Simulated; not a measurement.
`OC(F)[SiH2]Br` + `C#CO` → `C#CO[SiH2]Br` + `OCF`  (ligand exchange at the Si–C bond)

Program: an electronic-structure code. Geometries: PBE0-D4/def2-TZVP. ΔE: electronic, gas phase. CCSD(T)/CBS is the MP2 limit (def2-TZVPP, def2-QZVPP) plus CCSD(T) − MP2 in def2-TZVPP, frozen cores. This one scheme is used for every species. DFT in def2-TZVPP. B3LYP here is the variant with VWN-RPA as its local correlation; programs differ in this. For Br outer-core shells are correlated without core-valence functions, which leaves a few kJ/mol of doubt a bond. Scalar relativity is left out up to krypton. Each species was taken in one conformer, which may not be the lowest.

```tsv
level	ΔE (kcal/mol)	difference from CCSD(T)/CBS
PBE-D4	-25.0	4.0
r2SCAN-D4	-27.9	1.1
PBE0-D4	-26.6	2.4
B3LYP-D4	-28.4	0.6
ωB97X-V	-27.7	1.3
r2SCAN	-28.0	1.0
PBE0	-26.8	2.2
SCS-MP2/def2-TZVPP	-31.0	-2.0
MP2/def2-QZVPP	-30.6	-1.6
SCS-MP2/def2-QZVPP	-30.9	-1.9
CCSD(T)/CBS	-29.0	0
```

Largest T1 diagnostic among the species: 0.013.

From PBE to PBE0 (25 % exact exchange), in def2-TZVPP and without D4, ΔE moves by −1.6 kcal/mol. In def2-TZVPP, CCSD(T) changes the Hartree–Fock value by +3.8 kcal/mol (the triples alone add +0.5 kcal/mol) and MP2 changes it by +2.4 kcal/mol.

CCSD(T)/CBS has its own doubt, a few kJ/mol and more with outer-core shells, so smaller differences from it don't rank the levels.

Wall times of runs on species here (5 to 9 atoms): PBE-D4/def2-TZVPP single point (4 runs), 0.5 to 2.1 s each; CCSD(T)/def2-TZVPP single point (4 runs), 2.7 s to 3 min each. They ran on 2 to 4 threads of Arm Neoverse V1 or Arm Neoverse V2 (where recorded). Some hosts were shared, so the times are rough. The program was a development build.
